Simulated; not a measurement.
Two isomers of CH6OSiZn: A = `[SiH3]C[O][ZnH]`, B = `[SiH3]O[CH2][ZnH]`.

Calculated with an electronic-structure code (gas phase, PBE0-D4/def2-TZVP geometries, no zero-point term in ΔE). CCSD(T)/CBS adds triple-zeta CCSD(T) − MP2 to the extrapolated MP2 energy (def2 sets, frozen cores). Functionals use def2-TZVPP. Scalar relativity is left out up to krypton. One conformer a species, not always the lowest.

Task: Which is lower in electronic energy at CCSD(T)/CBS, and by how much? (Estimate.)

Result: Computed: B, by 23.9 kJ/mol.

Task: Give E(B) − E(A) in kJ/mol with B2PLYP, CCSD/def2-TZVPP, r2SCAN-D4, ωB97M-V, CCSD(T)/def2-TZVPP, MP2/def2-TZVPP, HF/def2-TZVPP. (Best estimate.)

Result: the program gave: B2PLYP -27.4, CCSD/def2-TZVPP -28.7, r2SCAN-D4 -18.3, ωB97M-V -27.1, CCSD(T)/def2-TZVPP -26.4, MP2/def2-TZVPP -29.6, HF/def2-TZVPP -37.2. None reverses the order clearly.

Largest T1 diagnostic: 0.017.

From PBE to PBE0 (25 % exact exchange), in def2-TZVPP and without D4, E(B) − E(A) moves by −5.1 kJ/mol. In def2-TZVPP, CCSD(T) changes the Hartree–Fock value by +10.8 kJ/mol (the triples alone add +2.4 kJ/mol) and MP2 by +7.6 kJ/mol.

Wall times of runs on species here (10 atoms): PBE0-D4/def2-TZVPP single point (2 runs), 2.8 to 3.6 s each; PBE0-D4/def2-TZVP vibrational analysis, 2.2 min. They ran on 4 threads of Arm Neoverse V1 or Arm Neoverse V2 (where recorded). Some hosts were shared, so the times are rough. The program was a development build.
